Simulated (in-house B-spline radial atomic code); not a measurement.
**Ionising Hs CIII (Hs102+) with different functionals**

Computed with a radial B-spline atomic code at the basis-set limit: scalar-relativistic (spin-free X2C) Hamiltonian, Fermi nucleus of rms radius 5.96664 fm, spin-polarised at highest spin, spherical fractional occupations for the functionals, the average over the highest-spin determinants for Hartree-Fock. The ionisation energy is the difference of two self-consistent energies, [He] 2s2 2p2 → [He] 2s2 2p1, without Breit or QED terms; ε is the level of the shell that loses the electron (its least bound occupied spin orbital). There is no spin-orbit coupling in this Hamiltonian.

Hybrids are left out here: with spherical fractional occupations of an open shell their exact exchange keeps a self-interaction that integer-occupation calculations don't have.

| method | rung | ΔSCF (eV) | -ε(2p) (eV) |
| --- | --- | --- | --- |
| Hartree-Fock | Hartree-Fock | 40656.8 | 40658.3 |
| OLYP | GGA | 40666.2 | 40393.8 |
| TPSS | meta-GGA | 40663.6 | 40389.5 |
| revTPSS | meta-GGA | 40658.5 | 40384.8 |

Question: How do they compare with the NIST value?

Answer: NIST lists 47300 eV ± 500 (tabulated theory, ground level to ground level). Errors run from -6643.2 to -6633.8 eV. The correlated functionals all miss on the same side by more than they spread, so the cause is common to them (spin-orbit coupling, Breit-QED terms, multiplet and fine-structure energies, or a listed next ion that isn't the cheapest removal here) and closeness doesn't rank the functionals. Hartree-Fock also lacks correlation.

Cost: 4 timed runs behind this needed 0.15 to 0.43 s of wall time each, on one thread (processor not recorded).
